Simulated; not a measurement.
`CB(C)[SiH2]F` + CH₃SH → `CSB(C)C` + `F[SiH3]` at 400 K and 1 bar (cleavage of the B–Si bond).

Calculated with an electronic-structure code (gas phase, PBE0-D4/def2-TZVP geometries, no zero-point term in ΔE). CCSD(T)/CBS adds triple-zeta CCSD(T) − MP2 to the extrapolated MP2 energy (def2 sets, frozen cores). This one scheme is used for every species. Each species was taken in one conformer, which may not be the lowest.

```csv
species,CCSD(T)/CBS energy (Eh),H − E (kJ/mol),S (J/(mol·K))
`CB(C)[SiH2]F`,-494.64628,290.8,411.1
CH₃SH,-438.22835,138.7,269.4
`CSB(C)C`,-542.19673,343.5,408.4
`F[SiH3]`,-390.72345,88.0,253.9
```

H − E and S are ideal-gas, rigid-rotor, harmonic terms from PBE0-D4/def2-TZVP, for one conformer and one mirror image of each species. 1 Eh = 2625.50 kJ/mol, R = 8.31446 J/(mol·K).

Question: By hand: ΔE, ΔH, ΔS and ΔG.

Answer: ΔE = (-542.19673) + (-390.72345) − (-494.64628) − (-438.22835) = -0.04555 Eh = -119.6 kJ/mol. Δ(H − E) = 343.5 + 88.0 − 290.8 − 138.7 = 2.0, so ΔH = -117.6 kJ/mol. ΔS = 408.4 + 253.9 − 411.1 − 269.4 = -18.2 J/(mol·K). ΔG = -117.6 − 400 × (-18.2)/1000 = -110.3 kJ/mol.

Question: By hand: the equilibrium constant, and the temperature at which ΔG would vanish if ΔH and ΔS stayed fixed.

Answer: log₁₀ K = −ΔG/(RT ln 10) = 14.4. ΔG = 0 at ΔH/ΔS = 6462 K, far beyond where these terms or the molecules hold.

ΔH outweighs TΔS. A doubt of 5 kJ/mol in ΔE shifts log₁₀ K by 0.7 here. Other conformers and mirror images would add mixing entropy, several J/(mol·K) or more a flexible species. Modes under 60 cm⁻¹, often nearly free rotors, make the harmonic entropy too high. These are equilibria of isolated gas molecules and say nothing of rates. Largest T1 diagnostic: 0.012 (customary marks: 0.02 for closed shells, 0.045 for open ones).

Wall-clock times of runs on species here (5 to 14 atoms): PBE0-D4/def2-TZVP relaxation (4 runs), 2.7 to 84 s each; PBE0-D4/def2-TZVP vibrational analysis (4 runs), 7.5 s to 5.2 min each. They ran on 2 to 4 threads of Intel Xeon 6975P-C or Intel Xeon Platinum 8488C (where recorded). Some hosts were shared with other jobs. The program was a development build.
